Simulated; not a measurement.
Er IV, configuration [Xe] 4f11 (the NIST ground configuration).

Calculated with a radial shooting solver on a logarithmic mesh with Libxc functionals: scalar-relativistic Kohn-Sham, SOGGA, spin-polarised, spherical densities, finite nucleus; open shells are filled with parallel spins first (spin-orbit coupling, left out, can overturn this in heavy ions); Fermi nuclear charge, rms radius 5.2516 fm.

Energy parts (hartree):
part                       energy
total                 -13078.7694
kinetic                14176.2493
electron-nucleus      -32023.2289
Hartree                 5040.1605
exchange-correlation    -271.9503

Orbitals (lengths in bohr, moments of r in powers of bohr):
[
 {"orbital": "1s down", "occ.": "1", "eigenvalue (hartree)": "-2108.370", "<r>": "0.02038", "<1/r>": "77.51", "<r^4>": "8.653e-07"},
 {"orbital": "1s up", "occ.": "1", "eigenvalue (hartree)": "-2108.370", "<r>": "0.02038", "<1/r>": "77.51", "<r^4>": "8.653e-07"},
 {"orbital": "2s up", "occ.": "1", "eigenvalue (hartree)": "-355.2354", "<r>": "0.08649", "<1/r>": "18.05", "<r^4>": "0.0001345"},
 {"orbital": "2s down", "occ.": "1", "eigenvalue (hartree)": "-355.2338", "<r>": "0.08649", "<1/r>": "18.05", "<r^4>": "0.0001345"},
 {"orbital": "2p up", "occ.": "3", "eigenvalue (hartree)": "-314.4174", "<r>": "0.07673", "<1/r>": "16.67", "<r^4>": "0.0001022"},
 {"orbital": "2p down", "occ.": "3", "eigenvalue (hartree)": "-314.4162", "<r>": "0.07673", "<1/r>": "16.67", "<r^4>": "0.0001022"},
 {"orbital": "3s up", "occ.": "1", "eigenvalue (hartree)": "-80.57230", "<r>": "0.2255", "<1/r>": "6.653", "<r^4>": "0.005088"},
 {"orbital": "3s down", "occ.": "1", "eigenvalue (hartree)": "-80.52237", "<r>": "0.2254", "<1/r>": "6.656", "<r^4>": "0.005080"},
 {"orbital": "3p up", "occ.": "3", "eigenvalue (hartree)": "-68.15166", "<r>": "0.2246", "<1/r>": "6.216", "<r^4>": "0.005373"},
 {"orbital": "3p down", "occ.": "3", "eigenvalue (hartree)": "-68.10187", "<r>": "0.2245", "<1/r>": "6.219", "<r^4>": "0.005363"},
 {"orbital": "3d up", "occ.": "5", "eigenvalue (hartree)": "-52.57566", "<r>": "0.2039", "<1/r>": "5.893", "<r^4>": "0.004217"},
 {"orbital": "3d down", "occ.": "5", "eigenvalue (hartree)": "-52.53742", "<r>": "0.2038", "<1/r>": "5.896", "<r^4>": "0.004206"},
 {"orbital": "4s up", "occ.": "1", "eigenvalue (hartree)": "-16.91101", "<r>": "0.5079", "<1/r>": "2.814", "<r^4>": "0.1233"},
 {"orbital": "4s down", "occ.": "1", "eigenvalue (hartree)": "-16.80833", "<r>": "0.5080", "<1/r>": "2.813", "<r^4>": "0.1234"},
 {"orbital": "4p up", "occ.": "3", "eigenvalue (hartree)": "-12.81983", "<r>": "0.5385", "<1/r>": "2.575", "<r^4>": "0.1629"},
 {"orbital": "4p down", "occ.": "3", "eigenvalue (hartree)": "-12.71882", "<r>": "0.5386", "<1/r>": "2.574", "<r^4>": "0.1632"},
 {"orbital": "4d up", "occ.": "5", "eigenvalue (hartree)": "-7.33529", "<r>": "0.5820", "<1/r>": "2.277", "<r^4>": "0.2518"},
 {"orbital": "4d down", "occ.": "5", "eigenvalue (hartree)": "-7.23624", "<r>": "0.5826", "<1/r>": "2.275", "<r^4>": "0.2535"},
 {"orbital": "5s up", "occ.": "1", "eigenvalue (hartree)": "-3.03236", "<r>": "1.225", "<1/r>": "1.083", "<r^4>": "4.190"},
 {"orbital": "5s down", "occ.": "1", "eigenvalue (hartree)": "-2.98518", "<r>": "1.233", "<1/r>": "1.075", "<r^4>": "4.303"},
 {"orbital": "5p up", "occ.": "3", "eigenvalue (hartree)": "-2.04884", "<r>": "1.426", "<1/r>": "0.9145", "<r^4>": "8.071"},
 {"orbital": "5p down", "occ.": "3", "eigenvalue (hartree)": "-2.01461", "<r>": "1.438", "<1/r>": "0.9055", "<r^4>": "8.355"},
 {"orbital": "4f up", "occ.": "7", "eigenvalue (hartree)": "-1.34001", "<r>": "0.7604", "<1/r>": "1.715", "<r^4>": "1.491"},
 {"orbital": "4f down", "occ.": "4", "eigenvalue (hartree)": "-1.25129", "<r>": "0.7747", "<1/r>": "1.697", "<r^4>": "1.692"}
]

The highest occupied level is 4f down at -34.049 eV. The density falls to 0.001 e/bohr^3 at r = 3.13 bohr. Summed over all electrons, <r^2> = 33.22 bohr^2, which gives a Langevin (diamagnetic) susceptibility term of -26.3 x 10^-6 cm^3/mol.

Time and hardware: the run behind this took 0.28 s of wall time on one thread (processor not recorded).
